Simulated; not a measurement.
H4O2SiSn (`[OH][Sn][O][SiH3]`). Total charge 0; spin multiplicity 1. Sn takes the def2 core potential.

Cartesian coordinates in Å:
```
O 0.744 -1.193 -2.014
Sn -0.876 -1.902 -1.143
O -0.972 -0.589 0.347
Si -0.203 0.710 0.957
H 1.150 -0.425 -1.600
H 0.230 0.453 2.357
H 1.018 1.043 0.159
H -1.092 1.903 0.937
```

(1) List the harmonic frequencies (cm⁻¹, unscaled) at PBE0-D4/def2-TZVP. (Estimate.)

(2) Is this a minimum?

(3) Give the ideal-gas thermochemistry at 298.15 K and 1 bar (rigid rotor, harmonic oscillator; point group Cs, symmetry number 1).

(4) Rotational constants (cm⁻¹)?

Results:

(1) Computed: 65, 83, 94, 204, 420, 434, 604, 707, 723, 765, 952, 956, 984, 996, 2159, 2213, 2216, 3851.

(2) Yes, all 18 modes are real.

(3) Zero-point energy 110.2 kJ/mol; H(298) − E = 130.8 kJ/mol; entropy 361.0 J/(mol·K), of which translation 173.8, rotation 115.1, vibration 72.1; G(298) − E = 23.2 kJ/mol. Modes under 100 cm⁻¹ are hindered rotations or soft bends, so the harmonic entropy is rough.

(4) 0.2367, 0.05165, 0.04304.

Wall times of runs on this molecule (8 atoms): PBE0-D4/def2-TZVP relaxation, 18 s; PBE0-D4/def2-TZVP vibrational analysis, 72 s. They ran on 4 threads of Arm Neoverse V2. The hosts were shared, so the times are rough. The program was a development build.
